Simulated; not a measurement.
All-electron atom: Gd4+ in [Xe] 4f6. Method: scalar-relativistic Kohn-Sham, PBE, spin-polarised, spherical densities, point nucleus; open shells are filled with parallel spins first (spin-orbit coupling, left out, can overturn this in heavy ions); computed with a radial shooting solver on a logarithmic mesh with Libxc functionals.

Unscreened Slater integrals over Kohn-Sham orbitals (hartree). They are taken over the spin-up orbitals. Empty in this configuration: 5d.

F0(4f,4f): 1.1623
F2(4f,4f): 0.55735
F4(4f,4f): 0.35062
F6(4f,4f): 0.25250
F0(4f,5p): 0.73805
F2(4f,5p): 0.25699
G2(4f,5p): 0.12617
G4(4f,5p): 0.099888
F0(4f,5s): 0.81594
G3(4f,5s): 0.14788
F0(4f,4d): 1.2745
F2(4f,4d): 0.61577
F4(4f,4d): 0.39414
G1(4f,4d): 0.72411
G3(4f,4d): 0.45645
G5(4f,4d): 0.32322
F0(4f,5d): 0.58511
F2(4f,5d): 0.15952
F4(4f,5d): 0.079766
G1(4f,5d): 0.069973
G3(4f,5d): 0.059934
G5(4f,5d): 0.046542
F0(5p,5p): 0.61533
F2(5p,5p): 0.33392
F0(5p,5s): 0.65219
G1(5p,5s): 0.43997
F0(5p,4d): 0.76576
F2(5p,4d): 0.22165
G1(5p,4d): 0.061975
G3(5p,4d): 0.060872
F0(5p,5d): 0.52251
F2(5p,5d): 0.26329
G1(5p,5d): 0.31425
G3(5p,5d): 0.19620
F0(5s,5s): 0.69902
F0(5s,4d): 0.85315
G2(5s,4d): 0.091585
F0(5s,5d): 0.54208
G2(5s,5d): 0.20758
F0(4d,4d): 1.4243
F2(4d,4d): 0.72491
F4(4d,4d): 0.48545
F0(4d,5d): 0.59958
F2(4d,5d): 0.12888
F4(4d,5d): 0.055591
G0(4d,5d): 0.028772
G2(4d,5d): 0.034677
G4(4d,5d): 0.028723
F0(5d,5d): 0.46577
F2(5d,5d): 0.24840
F4(5d,5d): 0.16674

Derived for the open shells (J is the average intra-shell exchange parameter used in DFT+U). 4f: F4/F2 = 0.629, F6/F2 = 0.453, J = (286 F2 + 195 F4 + 250 F6)/6435 = 0.04521 hartree.

Cost: the calculation behind this took 0.34 s (wall time) on one thread (processor not recorded).
